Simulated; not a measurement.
```yaml
crystal:
  periodic: [false, false, false]
  atoms:
    - {symbol: Hg, position_ang: [-1.625976, -1.618839, 3.244256]}
    - {symbol: Hg, position_ang: [3.236820, -1.630023, -1.622856]}
    - {symbol: Hg, position_ang: [-1.615927, 3.247026, -1.622349]}
    - {symbol: Se, position_ang: [-1.938815, 0.974805, 0.970458]}
    - {symbol: Se, position_ang: [0.980537, 0.977737, -1.937468]}
    - {symbol: Se, position_ang: [0.974524, -1.938451, 0.980469]}
    - {symbol: H, position_ang: [-2.601457, -2.601230, 2.311286]}
    - {symbol: H, position_ang: [-0.688694, -0.674234, 4.252169]}
    - {symbol: H, position_ang: [2.296370, -2.603927, -2.599728]}
    - {symbol: H, position_ang: [4.251782, -0.694442, -0.684140]}
    - {symbol: H, position_ang: [-2.593248, 2.317192, -2.605863]}
    - {symbol: H, position_ang: [-0.676545, 4.251992, -0.676672]}
    - {symbol: H, position_ang: [-3.397885, 0.786713, 0.778752]}
    - {symbol: H, position_ang: [-2.176849, 2.010598, 2.005581]}
    - {symbol: H, position_ang: [0.772304, 0.768212, -3.391329]}
    - {symbol: H, position_ang: [2.015156, 2.007507, -2.202480]}
    - {symbol: H, position_ang: [0.776485, -3.396003, 0.787280]}
    - {symbol: H, position_ang: [2.011408, -2.184643, 2.012623]}
basis:
  gaussian: {orbitals: def2-TZVP, nuclear_model: gaussian}
magnetization: {spin_polarized: true, initial_magnetization: 6}
hamiltonian: {xc: {name: wB97X}, pseudopotentials: {relativity: none}}
```

```sh
$ dft run in.yaml --threads 4 --pin off --events-out ev --progress --plain --max-ram 4787MiB
```

Q: Does this run fit into the memory that it is given?

A: No. It has 345 basis functions, and the program plans for 10 GiB where 5 GiB are given.

Timing: the calculation behind this (18 atoms in its input) lasted 1.8 s of wall time on 4 threads of AMD EPYC 9R45. The host was shared with other jobs. The program was a development build.
